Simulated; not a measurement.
Reactions of C2H8AlFSi (`CC[SiH](F)[AlH2]`).

Calculated with an electronic-structure code (gas phase, PBE0-D4/def2-TZVP geometries, no zero-point term in ΔE). CCSD(T)/CBS is the MP2 limit (def2-TZVPP, def2-QZVPP) plus CCSD(T) − MP2 in def2-TZVPP, frozen cores. This one scheme is used for every species. Functionals use def2-TZVPP. Scalar relativity is left out up to krypton. Each species was taken in one conformer, which may not be the lowest.

```tsv
reaction	CCSD(T)/CBS(def2) (kJ/mol)
`CC[SiH](F)[AlH2]` + `[CH3][Zn][CH2]O` → `[CH3][Zn][CH2][AlH2]` + `CC[SiH](O)F`	-283
`CC[SiH](F)[AlH2]` + H₂ → `CC[SiH2]F` + `[AlH3]`	-30
`CC[SiH](F)[AlH2]` + `N[SiH2][SiH3]` → `[AlH2][NH][SiH2][SiH3]` + `CC[SiH2]F`	?
`CC[SiH](F)[AlH2]` → `[CH3][AlH][CH2][SiH2]F`	-86
`CC[SiH](F)[AlH2]` + `BNC` → `BN(C)CC` + `F[SiH2][AlH2]`	55
`CC[SiH](F)[AlH2]` + `CB[SiH2]O` → `CB[SiH2][AlH2]` + `CC[SiH](O)F`	?
```

(1) Fill in the missing values. (Best estimate.)

Largest T1 diagnostic: 0.014, for `CB[SiH2][AlH2]`.

Results:

(1) The program gave: `CC[SiH](F)[AlH2]` + `N[SiH2][SiH3]` → `[AlH2][NH][SiH2][SiH3]` + `CC[SiH2]F`: -125.5 kJ/mol; `CC[SiH](F)[AlH2]` + `CB[SiH2]O` → `CB[SiH2][AlH2]` + `CC[SiH](O)F`: -67.2 kJ/mol.

Wall times of runs on species here: CCSD(T)/def2-TZVPP single point (13 runs), 0.1 s to 14 min each. They ran on 2 to 4 threads of various AMD EPYC, Arm Neoverse and Intel Xeon processors (where recorded), plus one NVIDIA H100 GPU for 2 of the runs. Some shared hosts and GPUs; development build.
